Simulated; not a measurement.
`COB(N)F` + `O=CO` → acetic acid + `NB(O)F`  (formal exchange of groups at a C–O bond)

Program: an electronic-structure code. Geometries: PBE0-D4/def2-TZVP. ΔE: electronic, gas phase. CBS: MP2 limit from def2 TZ/QZ plus the TZ coupled-cluster correction, frozen cores. This one scheme is used for every species. One conformer a species, not always the lowest.

| level | ΔE (kJ/mol) |
| --- | --- |
| MP2/def2-QZVPP | -82.3 |
| CCSD/CBS(def2) | -79.1 |

(1) What does CCSD(T)/CBS give? (Best estimate.)

Largest T1 diagnostic among the species: 0.016.

## Answers

(1) Computed: -79.1 kJ/mol. The listed levels differ from it by -3.2, 0.0 kJ/mol.

From PBE to PBE0 (25 % exact exchange), in def2-TZVPP and without D4, ΔE moves by −3.7 kJ/mol. In def2-TZVPP, CCSD(T) changes the Hartree–Fock value by −4.0 kJ/mol (the triples alone add +0.1 kJ/mol) and MP2 changes it by −8.5 kJ/mol.

CCSD(T)/CBS has its own doubt, a few kJ/mol and more with outer-core shells, so smaller differences from it don't rank the levels.

Wall-clock times of runs on species here: CCSD(T)/def2-QZVPP single point (2 runs), 24 s to 8 min each. They ran on 2 threads of AMD EPYC or AMD EPYC 7R13, plus one NVIDIA H100 GPU for one of the runs. Shared hosts and GPUs; development build.
